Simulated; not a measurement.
All-electron atom: Pt+ in [Xe] 4f14 5d9. Calculated with a radial shooting solver on a logarithmic mesh with Libxc functionals: Dirac Kohn-Sham, LDA (Slater exchange, Perdew-Zunger correlation), spin-unpolarised, spherical densities, finite nucleus; open shells fill j = l - 1/2 first; Fermi nuclear charge, rms radius 5.427 fm.

Normalised radial functions P(r) = r R(r) (large component), r in bohr:

r,5s1/2,4f5/2,5d3/2
0.002589,0.1488,0.0000,0.0002
0.003537,0.1753,0.0000,0.0003
0.004832,0.1984,0.0000,0.0007
0.006548,0.2112,0.0000,0.0014
0.008946,0.2042,0.0001,0.0031
0.01222,0.1637,0.0003,0.0067
0.0167,0.0773,0.0009,0.0141
0.02263,-0.0526,0.0025,0.0283
0.03091,-0.2084,0.0073,0.0556
0.04223,-0.3191,0.0203,0.1019
0.0577,-0.2824,0.0529,0.1689
0.07819,-0.0415,0.1252,0.2401
0.1068,0.3166,0.2753,0.2744
0.1459,0.4634,0.5355,0.1981
0.1994,0.1067,0.8966,-0.0264
0.2702,-0.4976,1.2470,-0.2982
0.3691,-0.6279,1.4272,-0.4039
0.5043,0.0922,1.3072,-0.1642
0.6835,0.9700,0.9597,0.3046
0.9337,1.2071,0.5440,0.7269
1.276,0.7791,0.2308,0.8592
1.743,0.2905,0.0699,0.7166
2.362,0.0633,0.0147,0.4656
3.227,0.0066,0.0017,0.2289
4.408,0.0003,0.0001,0.0798
6.022,0.0000,0.0000,0.0175
8.161,0.0000,0.0000,0.0022
11.15,0.0000,0.0000,0.0001

5s1/2: eigenvalue -110.08 eV, 4 radial nodes at r = 0.0202, 0.0812, 0.210, 0.490 bohr, <r> = 0.953 bohr, 90 % of the charge inside 1.36 bohr. 4f5/2: eigenvalue -80.388 eV, 0 radial nodes, <r> = 0.513 bohr, 90 % of the charge inside 0.828 bohr. 5d3/2: eigenvalue -15.394 eV, 2 radial nodes at r = 0.194, 0.566 bohr, <r> = 1.61 bohr, 90 % of the charge inside 2.52 bohr.

Cost: the calculation behind this took 0.22 s on one thread of Arm Neoverse N1. The host was shared, so the time is rough.
